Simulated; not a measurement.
Values are calculated unless marked as measured or tabulated.
All-electron atom: the tantalum ion Ta22+ in [Kr] 4d10 4f5. Code: a radial shooting solver on a logarithmic mesh with Libxc functionals. Model: Dirac Kohn-Sham, exchange-only B88, spin-unpolarised, spherical densities, finite nucleus; open shells fill j = l - 1/2 first; Fermi nuclear charge, rms radius 5.3507 fm.

Spin-orbit splittings of the eigenvalues, e(l+1/2) - e(l-1/2), with zeta = 2 splitting/(2l+1) and mean radii in bohr:

| shell | occ. | splitting (eV) | zeta (eV) | <r> j=l-1/2 | <r> j=l+1/2 |
|---|---|---|---|---|---|
| 2p | 6 | 1270 | 846.8 | 0.06488 | 0.07272 |
| 3p | 6 | 274.2 | 182.8 | 0.1940 | 0.2084 |
| 3d | 10 | 59.65 | 23.86 | 0.1826 | 0.1871 |
| 4p | 6 | 69.82 | 46.54 | 0.4462 | 0.4736 |
| 4d | 10 | 13.80 | 5.521 | 0.4768 | 0.4850 |
| 4f | 5 | 3.180 | 0.9085 | 0.4797 | 0.4833 |
| 5p | 0 | 22.11 | 14.74 | 0.8785 | 0.9180 |
| 5d | 0 | 4.411 | 1.764 | 0.9692 | 0.9802 |
| 5f | 0 | 1.054 | 0.3011 | 1.054 | 1.058 |

The calculation behind this took 0.12 s of wall time on one thread (processor not recorded).
